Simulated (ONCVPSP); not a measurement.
## Cutoff test, V (Z = 23), ONCV

* Element: vanadium
* Generator: ONCVPSP 4.0.1
* Type: optimised norm-conserving Vanderbilt (ONCV)
* Functional: LDA (Perdew-Wang 92)
* Relativity: scalar-relativistic
* Frozen core: [Ne] 3s2
* Valence charge: 11
* Reference configuration: 3p6 3d3 4s1.5 (charge +0.5)
* Partial waves: 4s: rc 2.90 bohr, ncon 3, nbas 6, qcut 1.7 1/bohr, 2 projectors, debl 1.2 Ha; 3p: rc 1.40 bohr, ncon 4, nbas 8, qcut 11.7 1/bohr, 3 projectors, debl 3.6 Ha; 3d: rc 1.90 bohr, ncon 5, nbas 9, qcut 7 1/bohr, 2 projectors, debl 3.1 Ha
* Local potential: polynomial inside 1.20 bohr (lpopt 5, dvloc0 2 Ha)
* Core correction: Teter function fitted to the true core (icmod 2), fcfact 0.4

Problem. For each optimised wave give the share of its norm inside rc, the residual kinetic energy above qcut (Ha) and the cutoffs (Ha) for errors of 10, 1, 0.1 and 0.01 mHa per electron.

Solution.

| wave | norm inside rc | residual KE | 10 mHa | 1 mHa | 0.1 mHa | 0.01 mHa |
| --- | --- | --- | --- | --- | --- | --- |
| 4s | 0.462 | 6.8e-03 | 1.2 | 8.0 | 12.3 | 27.4 |
| s projector 2 | 0.148 | 7.9e-02 | 3.0 | 10.6 | 14.0 | 18.2 |
| 3p | 0.838 | 7.8e-09 | 18.0 | 23.4 | 28.0 | 31.9 |
| p projector 2 | 0.070 | 9.3e-09 | 16.1 | 21.4 | 26.5 | 45.2 |
| p projector 3 | 0.085 | 8.3e-08 | 18.4 | 24.8 | 41.8 | 53.4 |
| 3d | 0.785 | 8.6e-04 | 19.9 | 24.2 | 72.3 | 84.6 |
| d projector 2 | 0.263 | 1.3e-02 | 25.5 | 84.4 | 102.1 | 111.4 |

The occupied waves need 24 Ha and 72 Ha for 1 and 0.1 mHa. The cutoffs count occupied waves only; projector 2 of the d channel, the hardest unoccupied one, needs 84 Ha at the loose tolerance. 3 of 4 tests not solved or not reliable.

Run time: the ONCVPSP run behind this took 4.2 s of wall time on one thread (processor not recorded).
